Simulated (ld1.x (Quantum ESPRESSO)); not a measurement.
Transferability test, PAW potential for Fr (Z = 87)

```json
{
 "Element": "Fr",
 "Generator": "ld1.x (Quantum ESPRESSO) 7.5",
 "Type": "PAW",
 "Functional": "LDA (PZ)",
 "Relativity": "fully relativistic",
 "Frozen core": "[Xe] 4f14 5d10",
 "Valence charge": "9",
 "Reference configuration": "6s2 6p6 6d0 7s1 7p0",
 "Partial waves": "6s (bound): rcut 2.80, rcutus 3.10 bohr; 7s (bound): rcut 2.80, rcutus 3.10 bohr; 6p (bound): rcut 3.45, rcutus 4.00 bohr; 7p (bound, empty): rcut 3.45, rcutus 4.00 bohr; 6d (bound, empty): rcut 3.80, rcutus 4.50 bohr; 6d channel at 0.45 Ry: rcut 3.80, rcutus 4.50 bohr",
 "Local potential": "all-electron potential smoothed inside 2.22 bohr (lloc = -1)",
 "Core correction": "Bessel-smoothed model core inside 3.10 bohr",
 "Augmentation charge": "PSQ, inside the norm-conserving radii"
}
```

Open shells are filled in proportion to 2j + 1 (rel_dist='average').

Energies are relative to the spin-unpolarised reference configuration 6s2 6p6 6d0 7s1 7p0; without spin polarisation the order of configurations can differ from experiment. Not all tests gave a result: test run stopped at test 5 of 7 (negative rho).

Task: Give the all-electron excitation energy and the error of the potential for: 6s2 6p6 6d0 7s0 7p0; 6s2 6p6 6d0 7s0.5 7p0; 6s2 6p6 6d0 7s0 7p1; 6s2 6p6 6d0.5 7s0.5 7p0.

Result:

| valence configuration | charge | ΔE all-electron (eV) | error AE − PS (meV) |
| --- | --- | --- | --- |
| 6s2 6p6 6d0 7s0 7p0 | +1 | 4.193 | +3.0 |
| 6s2 6p6 6d0 7s0.5 7p0 | +0.5 | 1.628 | +0.3 |
| 6s2 6p6 6d0 7s0 7p1 | 0 | 1.707 | +1.7 |
| 6s2 6p6 6d0.5 7s0.5 7p0 | 0 | 0.999 | +0.1 |

Levels in the configuration 6s2 6p6 6d0 7s0.5 7p0:

| level | all-electron (eV) | pseudo (eV) |
| --- | --- | --- |
| 6s j=1/2 | -31.010 | -30.980 |
| 6p j=1/2 | -18.254 | -18.231 |
| 6p j=3/2 | -13.609 | -13.591 |
| 7s j=1/2 | -4.194 | -4.192 |

The ghost test of this file was not conclusive.

Run time: the run behind this needed 4.1 s of wall time on one thread (processor not recorded).
